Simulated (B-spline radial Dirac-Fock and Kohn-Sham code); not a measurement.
**The L3-M23M23 Auger spectrum of Fm⁴⁺**

System: the Fm⁴⁺ ion, 1s2 2s2 2p6 3s2 3p6 3d10 4s2 4p6 4d10 4f14 5s2 5p6 5d10 5f10 6s2 6p6.

Input of the calculation (task.json; shells as n, l, electrons):

```json
{"items": [{
  "Z": 100,
  "q": 4,
  "cfg": [[1, 0, 2], [2, 0, 2], [2, 1, 6], [3, 0, 2], [3, 1, 6], [3, 2, 10], [4, 0, 2], [4, 1, 6], [4, 2, 10], [4, 3, 14], [5, 0, 2], [5, 1, 6], [5, 2, 10], [5, 3, 10], [6, 0, 2], [6, 1, 6]],
  "A": 257,
  "rrms": 5.8852,
  "do": ["binding", "quiet", "double"]
}]}
```

Run with: `python xray_run.py task.json out`

These are calculated numbers from a radial finite-basis atomic code; the model is multi-electron Dirac-Fock with separately optimised hole states, Breit and Lamb-shift corrections added in first order. The two-hole levels come from diagonalising the Coulomb interaction among the jj configurations; intensities are independent-particle Coulomb rates. Kinetic energies are from the vacuum level. No correlation. Open outer shells are spectators and are not coupled to the holes.

```tsv
kinetic energy (eV)	J	leading jj holes (weight)	leading LS term (weight)
7114.1	0	M2M2 (1.00)	³P0 (0.66)
8501.2	2	M2M3 (1.00)	¹D2 (0.67)
8514.6	1	M2M3 (1.00)	³P1 (1.00)
9858.9	0	M3M3 (1.00)	¹S0 (0.66)
9886.2	2	M3M3 (1.00)	³P2 (0.67)
```

The intensity is shared as follows: 9886.2 eV 39.0 %, 8501.2 eV 34.0 %, 8514.6 eV 14.8 %, 9858.9 eV 12.1 %, 7114.1 eV 0.0 %.

The strongest line, by its leading LS label ³P2, lies at 9886.2 eV. The mean weight of the leading component is 1.00 in jj and 0.73 in LS coupling, so jj labels describe these levels better.

Run: 110 s of CPU time on 1 thread of Neoverse-N1 (shared host), peak memory 0.66 GiB.
